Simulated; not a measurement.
Reactions of CH$_{5}$BClN (`CB(N)Cl`).

Isolated molecules relaxed with PBE0-D4/def2-TZVP; ΔE leaves out vibrations. CBS: MP2 limit from def2 TZ/QZ plus the TZ coupled-cluster correction, frozen cores. This one scheme is used for every species. Elements past krypton have def2 core potentials. For Br, Sn outer-core shells are correlated without core-valence functions, which leaves a few kJ/mol of doubt a bond. Scalar relativity is left out up to krypton. One conformer a species, not always the lowest.

Q: Order these by ΔE at CCSD(T)/CBS, lowest first. (An estimate is asked.)
A. `CB(N)Cl` + `BC` → `BCB(C)Cl` + NH₃
B. `CB(N)Cl` + `[OH][Sn][Br]` → `C[O][Sn][Br]` + `NBCl`
C. `CB(N)Cl` + `CCCCS` → `CCCCCS` + `NBCl`
D. `CB(N)Cl` + `BN` → `BNB(C)N` + HCl
E. `CB(N)Cl` + H₂ → `NBCl` + CH₄

A: E (-0.21 eV), D (+0.20 eV), C (+0.51 eV), B (+0.95 eV), A (+1.10 eV).

Largest T1 diagnostic: 0.015, for `C[O][Sn][Br]`.

Wall-clock times of runs on species here: PBE0-D4/def2-TZVP vibrational analysis (12 runs), 0.15 s to 4.7 min each. They ran on 2 to 4 threads of various AMD EPYC and Arm Neoverse processors (where recorded). Some shared hosts; development build.
